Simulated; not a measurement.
Reactions of `CO[SiH](O)O[SiH2]O`.

Computed with an electronic-structure code on PBE0-D4/def2-TZVP structures; ΔE is electronic, products minus reactants. CCSD(T)/CBS adds triple-zeta CCSD(T) − MP2 to the extrapolated MP2 energy (def2 sets, frozen cores). This one scheme is used for every species. DFT in def2-TZVPP. No spin–orbit coupling; open shells (•) take unrestricted orbitals. For Br outer-core shells are correlated without core-valence functions, which leaves a few kJ/mol of doubt a bond. Scalar relativity is left out up to krypton. Each species was taken in one conformer, which may not be the lowest.

```
                                                                         reaction  CCSD(T)/CBS(def2) (kJ/mol)
                    `CO[SiH](O)O[SiH2]O` + `NBBr` → `CNBBr` + `O[SiH2]O[SiH](O)O`                         -26
                                    `CO[SiH](O)O[SiH2]O` → `C[SiH](O)[Si](O)(O)O`                          48
                                    `CO[SiH](O)O[SiH2]O` → `O[SiH2]O` + `CO[Si]O`                         274
    `CO[SiH](O)O[SiH2]O` + `O[SiH](Cl)Cl` → `O[SiH2]O[SiH](Cl)Cl` + `CO[SiH](O)O`                           ?
                          `CO[SiH](O)O[SiH2]O` + H₂O → `CO[SiH](O)O` + `O[SiH2]O`                          25
                   `CO[SiH](O)O[SiH2]O` → `[CH2]` (triplet) + `O[SiH2]O[SiH](O)O`                         380
                          `CO[SiH](O)O[SiH2]O` + H₂S → `O[SiH2]S` + `CO[SiH](O)O`                           ?
                               `CO[SiH](O)O[SiH2]O` → `C[O]`• + `O[SiH]O[SiH2]O`•                           ?
        `CO[SiH](O)O[SiH2]O` + `C[SiH](O)F` → `O[SiH2]C[SiH](O)F` + `CO[SiH](O)O`                         109
`CO[SiH](O)O[SiH2]O` + `F[Si](S)(Cl)Cl` → `O[SiH2]S[Si](F)(Cl)Cl` + `CO[SiH](O)O`                          55
```

**Question.** Fill in the missing values. (An estimate is asked.)

**Answer.** Computed: `CO[SiH](O)O[SiH2]O` + `O[SiH](Cl)Cl` → `O[SiH2]O[SiH](Cl)Cl` + `CO[SiH](O)O`: +3.9 kJ/mol; `CO[SiH](O)O[SiH2]O` + H₂S → `O[SiH2]S` + `CO[SiH](O)O`: +65.5 kJ/mol; `CO[SiH](O)O[SiH2]O` → `C[O]`• + `O[SiH]O[SiH2]O`•: +545.8 kJ/mol.

Largest T1 diagnostic: 0.019, for `C[O]`•.

Wall-clock times of runs on species here (3 to 15 atoms): PBE0-D4/def2-TZVPP single point (20 runs), 0.2 to 16 s each on 2 to 4 threads, plus one NVIDIA H100 GPU for 6 of the runs; CCSD(T)/def2-TZVPP single point (20 runs), 0.3 s to 1.7 min each on 2 to 4 threads, plus one NVIDIA H100 GPU for 9 of the runs; PBE0-D4/def2-TZVP relaxation (20 runs), 0.6 s to 4.3 min each on 2 to 4 threads, plus one NVIDIA H100 GPU for 7 of the runs; PBE0-D4/def2-TZVP vibrational analysis (11 runs), 0.8 s to 2.6 min each on 2 to 4 threads. They ran on various AMD EPYC and Arm Neoverse processors (where recorded). Some hosts and some GPUs were shared with other jobs. The program was a development build.
